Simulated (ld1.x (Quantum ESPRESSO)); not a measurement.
## Scattering properties, TM potential for C

ld1.x (Quantum ESPRESSO) 7.5 input, shortened:

```
&input
   title='C', zed=6., rel=1, dft='PBESOL', iswitch=3,
   config='[He] 2s2 2p2'
 /
 &inputp
   pseudotype=2, tm=.true., lloc=-2, rcloc=0.90,
   nlcc=.true.
 /
2
2S  1  0   2.00   0.00  1.10  1.10  0.0
2P  2  1   2.00   0.00  3.10  3.10  0.0
 &test
   configts(1)='2s2 2p2'
 /
```

The phase is arctan(r·u′/u) with u = r·R(r), unwrapped; energies in Ry, scanned from -3 to 5 Ry. A pole is an energy at which the radial function vanishes at the test radius. The pseudo phase is shifted by a multiple of π to meet the all-electron one at the reference energy, and phase errors are pseudo minus all-electron; the curves can meet again beyond the range given. Levels narrower than the energy grid can be missing from the lists of poles.

| channel | radius (bohr) | reference energy (Ry) | poles, all-electron | poles, pseudo | unbroken range about the reference energy with phases within 0.05 rad | phase error 1 Ry above the reference energy (rad) |
| --- | --- | --- | --- | --- | --- | --- |
| s | 3.37 | -1.00 | -0.92, 2.30 | -0.92, 2.28 | below 4.0 | -0.001 |
| p | 3.37 | -0.38 | -0.25, 2.46 | -0.24, 2.88 | below 0.5 | +0.080 |

Phases in the p channel:

| E (Ry) | all-electron | pseudo |
| --- | --- | --- |
| -3.00 | 1.396 | 1.396 |
| -2.52 | 1.379 | 1.379 |
| -2.04 | 1.355 | 1.356 |
| -1.56 | 1.319 | 1.320 |
| -1.08 | 1.249 | 1.250 |
| -0.60 | 0.904 | 0.908 |
| -0.12 | -1.709 | -1.705 |
| 0.36 | -1.993 | -1.966 |
| 0.84 | -2.780 | -2.538 |
| 1.32 | -4.242 | -4.031 |
| 1.80 | -4.562 | -4.479 |
| 2.28 | -4.681 | -4.621 |
| 2.76 | -4.758 | -4.698 |
| 3.24 | -4.833 | -4.755 |
| 3.72 | -4.947 | -4.812 |
| 4.20 | -5.288 | -4.894 |
| 4.68 | -6.993 | -5.080 |

Timing: the calculation behind this took 0.62 s on one thread (processor not recorded).
